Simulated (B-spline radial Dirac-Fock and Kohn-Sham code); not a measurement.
# Form factor and incoherent scattering function of Er

System: neutral erbium in the configuration [Xe] 4f12 5d2 (not the ground configuration).

Model: Dirac-Fock orbitals of the configuration average with a finite nucleus. Program: an atomic code on a B-spline grid. f₀ is the Fourier transform of the spherical electron density, S the Waller-Hartree incoherent function, and s = sin θ/λ.

```
s (Å⁻¹)      f₀       S
      0  68.000   0.000
   0.05  66.598   1.876
    0.1  63.889   4.442
   0.15  60.747   7.065
    0.2  57.288   9.728
   0.25  53.724  12.252
    0.3  50.256  14.601
   0.35  47.006  16.790
    0.4  44.020  18.821
   0.45  41.297  20.692
    0.5  38.812  22.413
    0.6  34.436  25.497
    0.7  30.701  28.249
    0.8  27.504  30.769
    0.9  24.801  33.095
      1  22.553  35.260
    1.1  20.713  37.288
    1.2  19.216  39.192
    1.4  16.978  42.624
    1.6  15.330  45.518
    1.8  13.931  47.895
      2  12.620  49.843
    2.5   9.624  53.483
      3   7.374  56.111
    3.5   5.982  58.140
      4   5.173  59.750
      5   4.213  62.111
      6   3.410  63.701
```

f₀ starts at the number of electrons, 68, and has fallen to half at s ≈ 0.61 Å⁻¹. The sum of ⟨r²⟩ over the electrons is 91.02 bohr². It fixes the forward electron scattering factor, f_e(0) = (a₀/3)Σ⟨r²⟩ = 16.055 Å.

Values without a named source are computed, but for edge energies of neutral atoms, which are taken from tables.
